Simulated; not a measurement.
Reaction (redistribution): `[Cl][Ga]([Cl])[Br]` + `COBO` → `[OH][Ga]([Cl])[Cl]` + `COBBr`

Calculated with an electronic-structure code (gas phase, PBE0-D4/def2-TZVP geometries, no zero-point term in ΔE). CBS: MP2 limit from def2 TZ/QZ plus the TZ coupled-cluster correction, frozen cores. For Br, Ga outer-core shells are correlated without core-valence functions, which leaves a few kJ/mol of doubt a bond. Scalar relativity is left out up to krypton. Each species was taken in one conformer, which may not be the lowest.

`[Cl][Ga]([Cl])[Br]`:

Z-matrix (Å, degrees):
```
Ga
Cl 1 2.115
Br 1 2.254 2 120.4
Cl 1 2.115 2 119.2 3 180.0
```

`COBO`:

Z-matrix (Å, degrees):
```
C
O 1 1.410
H 1 1.094 2 111.5
H 1 1.092 2 109.2 3 -120.6
H 1 1.092 2 109.3 3 120.6
B 2 1.356 1 121.7 3 -1.0
O 6 1.356 2 119.6 1 -179.9
H 6 1.199 2 121.8 1 0.2
H 7 0.962 6 112.1 2 0.0
```

`[OH][Ga]([Cl])[Cl]`:

Cartesian coordinates in Å:
```
O 0.989 0.216 -0.987
Ga -0.271 -0.249 0.157
Cl -1.134 -2.167 -0.006
Cl -0.907 1.096 1.672
H 1.322 1.104 -0.836
```

`COBBr`:

Z-matrix (Å, degrees):
```
C
O 1 1.418
H 1 1.091 2 108.6
H 1 1.093 2 111.4 3 120.8
H 1 1.091 2 108.5 3 -118.4
B 2 1.331 1 121.9 3 -120.3
Br 6 1.919 2 118.2 1 180.0
H 6 1.195 2 123.2 1 -0.0
```

```json
{"level": "CCSD/def2-SVP", "ΔE (kJ/mol)": "128.9"}
{"level": "CCSD/CBS(def2)", "ΔE (kJ/mol)": "115.9"}
```

(1) What does CCSD(T)/CBS give? (Estimate.)

(2) What do rigid-rotor, harmonic-oscillator terms from PBE0-D4/def2-TZVP frequencies (298.15 K, 1 bar) make of the CCSD(T)/CBS value? (Estimate.)

Largest T1 diagnostic among the species: 0.013.

Results:

(1) The calculation gave: +112.9 kJ/mol. The listed levels differ from it by 16.0, 3.0 kJ/mol.

(2) The program gave: ΔZPE = -4.3 kJ/mol, ΔH = +108.8 kJ/mol, ΔS = 8 J/(mol·K), ΔG = +106.4 kJ/mol.

Leaving LDA and LC-ωPBE aside and taking each functional with its dispersion term where it has one, the values, not all of them listed here, spread over 19.2 kJ/mol, from revPBE-D4 to BHLYP-D4. LDA lies +5.0 kJ/mol from PBE without D4. From r2SCAN to r2SCAN0 (25 % exact exchange), in def2-TZVPP and without D4, ΔE moves by +6.0 kJ/mol.

CCSD(T)/CBS has its own doubt, a few kJ/mol and more with outer-core shells, so smaller differences from it don't rank the levels.

Wall times of runs on species here (4 to 9 atoms): revPBE-D4/def2-TZVPP single point (4 runs), 1 to 3.7 s each; PBE-D4/def2-TZVPP single point (4 runs), 1.1 to 4.7 s each; CCSD(T)/def2-SVP single point (4 runs), 2.4 to 11 s each; BHLYP-D4/def2-TZVPP single point (4 runs), 1.4 to 9 s each; CCSD(T)/def2-TZVPP single point (4 runs), 37 s to 3 min each; PBE0-D4/def2-TZVP vibrational analysis (4 runs), 51 s to 3.5 min each. They ran on 2 threads (processor not recorded). The program was a development build.
